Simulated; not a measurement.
Reactions of CH3ClFGaO, SMILES `O[CH2][Ga]([F])[Cl]`.

Computed with an electronic-structure code on PBE0-D4/def2-TZVP structures; ΔE is electronic, products minus reactants. CCSD(T)/CBS adds triple-zeta CCSD(T) − MP2 to the extrapolated MP2 energy (def2 sets, frozen cores). For Br, Ga, Ge outer-core shells are correlated without core-valence functions, which leaves a few kJ/mol of doubt a bond. Scalar relativity is left out up to krypton. One conformer a species, not always the lowest.

Problem. Order these by ΔE at CCSD(T)/CBS, lowest first. (Estimate.)
A. `O[CH2][Ga]([F])[Cl]` + `C[SiH2]B[SiH3]` → `C[SiH2][Ga]([F])[Cl]` + `OCB[SiH3]`
B. `O[CH2][Ga]([F])[Cl]` + `OC(O)Br` → `[F][Ga]([Cl])[Br]` + `OCC(O)O`
C. `O[CH2][Ga]([F])[Cl]` + `[SiH3]S` → `OC[SiH2]S` + `[F][GaH][Cl]`
D. `O[CH2][Ga]([F])[Cl]` + `[SH][GeH3]` → `OC[S][GeH3]` + `[F][GaH][Cl]`

Solution. B (-1.85 eV), A (-0.71 eV), C (-0.09 eV), D (+0.21 eV).

Largest T1 diagnostic: 0.013, for `[F][GaH][Cl]`.

Wall times of runs on species here: PBE0-D4/def2-TZVP vibrational analysis (9 runs), 28 s to 4.5 min each. They ran on 2 to 4 threads of various AMD EPYC, Arm Neoverse and Intel Xeon processors (where recorded), plus one NVIDIA H100 GPU for one of the runs. Some shared hosts and GPUs; development build.
